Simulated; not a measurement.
Reactions of ClH₄NO₂Zr, SMILES `[NH2][Zr]([OH])([OH])[Cl]`.

Gas-phase electronic energies from the program, PBE0-D4/def2-TZVP geometries. CBS: MP2 limit from def2 TZ/QZ plus the TZ coupled-cluster correction, frozen cores. This one scheme is used for every species. def2 core potentials past Kr. For Br, Ge, Zr outer-core shells are correlated without core-valence functions, which leaves a few kJ/mol of doubt a bond. Scalar relativity is left out up to krypton. Each species was taken in one conformer, which may not be the lowest.

Problem. Order these by ΔE at CCSD(T)/CBS, lowest first. (Best estimate.)
A. `[NH2][Zr]([OH])([OH])[Cl]` + `[F][Ge][SH]` → `[OH][Zr]([OH])([SH])[Cl]` + `[NH2][Ge][F]`
B. `[NH2][Zr]([OH])([OH])[Cl]` + H–F → `[NH2][Zr]([OH])([F])[Cl]` + H₂O
C. `[NH2][Zr]([OH])([OH])[Cl]` + benzene → `[OH][Zr]([OH])([Cl])[c]1ccccc1` + NH₃
D. `[NH2][Zr]([OH])([OH])[Cl]` + `[NH2][AlH][CH2][SiH3]` → `[NH2][Zr]([NH2])([OH])[OH]` + `[SiH3][CH2][AlH][Cl]`
E. `[NH2][Zr]([OH])([OH])[Cl]` + H–F → `[NH2][Zr]([OH])([OH])[F]` + HCl
F. `[NH2][Zr]([OH])([OH])[Cl]` + `N[Si]Br` → `[OH][Zr]([OH])([Cl])[Br]` + `N[Si]N`
G. `[NH2][Zr]([OH])([OH])[Cl]` + H₂S → `[OH][Zr]([OH])([SH])[Cl]` + NH₃
H. `[NH2][Zr]([OH])([OH])[Cl]` + HCl → `[OH][Zr]([OH])([Cl])[Cl]` + NH₃

Solution. H (-102.5 kJ/mol), F (-60.0 kJ/mol), B (-45.5 kJ/mol), G (-34.8 kJ/mol), A (-12.1 kJ/mol), E (-2.2 kJ/mol), D (+44.9 kJ/mol), C (+96.1 kJ/mol).

Largest T1 diagnostic: 0.017, for `[OH][Zr]([OH])([SH])[Cl]`.

Wall times of runs on species here (2 to 17 atoms): PBE0-D4/def2-TZVP relaxation (20 runs), 0.6 s to 2.1 min each on 2 to 4 threads, plus one NVIDIA H100 GPU for 2 of the runs; PBE0-D4/def2-TZVP vibrational analysis (17 runs), 0.8 s to 5.2 min each on 2 to 4 threads. They ran on various AMD EPYC, Arm Neoverse and Intel Xeon processors (where recorded). Some hosts and some GPUs were shared, and the program was a development build.
